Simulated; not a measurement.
Consider the formal exchange of groups at the Sn–B bond: `O[BH][SnH2][F]` + acetylene → `C#[C][SnH2][F]` + `BO`.

Computed with an electronic-structure code on PBE0-D4/def2-TZVP structures; ΔE is electronic, products minus reactants. CBS: MP2 limit from def2 TZ/QZ plus the TZ coupled-cluster correction, frozen cores. This one scheme is used for every species. Functionals use def2-TZVPP. Elements past krypton have def2 core potentials. For Sn outer-core shells are correlated without core-valence functions, which leaves a few kJ/mol of doubt a bond. Each species was taken in one conformer, which may not be the lowest.

`O[BH][SnH2][F]`:

```xyz
8

O    -1.596   -0.803    0.587
B    -1.008    0.384    0.746
Sn    0.963    0.430   -0.377
F     0.601   -1.426   -0.950
H    -1.071   -1.405    0.028
H    -1.531    1.230    1.406
H     1.167    1.271   -1.848
H     2.475    0.319    0.408
```

`C#C`:

Cartesian coordinates in Å:
```
C -0.545 0.035 -0.245
C 0.545 -0.035 0.245
H -1.514 0.098 -0.681
H 1.514 -0.098 0.681
```

`C#[C][SnH2][F]`:

```xyz
7

C     1.243   -0.488   -1.677
C     0.524   -0.205   -0.751
Sn   -0.747    0.296    0.804
F     0.229   -0.128    2.403
H     1.886   -0.741   -2.489
H    -1.018    1.968    0.874
H    -2.117   -0.703    0.836
```

`BO`:

```xyz
5

B    -0.010    0.080   -0.413
O    -0.001   -0.686    0.696
H    -0.062   -0.492   -1.463
H     0.031    1.278   -0.331
H     0.041   -0.179    1.511
```

```csv
level,ΔE (kcal/mol),difference from CCSD(T)/CBS
r2SCAN-D4,-0.3,2.2
PBE0-D4,-0.5,2.0
r2SCANh-D4,-0.7,1.8
r2SCAN0-D4,-1.3,1.2
CAM-B3LYP-D4,-1.7,0.8
B2PLYP,-3.0,-0.5
r2SCAN,-0.3,2.2
r2SCANh,-0.8,1.7
r2SCAN0,-1.4,1.1
LC-ωPBE,-2.2,0.3
HF/def2-TZVPP,-8.7,-6.2
MP2/def2-TZVPP,-4.7,-2.2
SCS-MP2/def2-TZVPP,-5.8,-3.3
MP2/def2-QZVPP,-4.0,-1.5
HF/CBS(def2),-8.9,-6.4
CCSD/CBS(def2),-2.9,-0.4
CCSD(T)/CBS,-2.5,0
```

Largest T1 diagnostic among the species: 0.015.

Leaving LDA and LC-ωPBE aside and taking each functional with its dispersion term where it has one, the values, not all of them listed here, spread over 4.8 kcal/mol, from BHLYP-D4 to PBE-D4. LDA lies +3.8 kcal/mol from PBE without D4. In def2-TZVPP, CCSD(T) changes the Hartree–Fock value by +4.9 kcal/mol (the triples alone add +0.4 kcal/mol) and MP2 changes it by +4.0 kcal/mol.

CCSD(T)/CBS has its own doubt, a few kJ/mol and more with outer-core shells, so smaller differences from it don't rank the levels.

Wall times of runs on species here (4 to 8 atoms): PBE-D4/def2-TZVPP single point (4 runs), 0.4 to 4.1 s each; CAM-B3LYP-D4/def2-TZVPP single point (4 runs), 0.4 to 5.5 s each; B3LYP-D4/def2-TZVPP single point (4 runs), 0.45 to 7.5 s each; r2SCAN-D4/def2-TZVPP single point (4 runs), 0.65 to 9 s each; MP2/def2-QZVPP single point (2 runs), 17 to 27 s each; CCSD(T)/def2-TZVPP single point (4 runs), 1.1 s to 2.9 min each. They ran on 2 threads of AMD EPYC 7B13 (where recorded). Some hosts were shared with other jobs. The program was a development build.
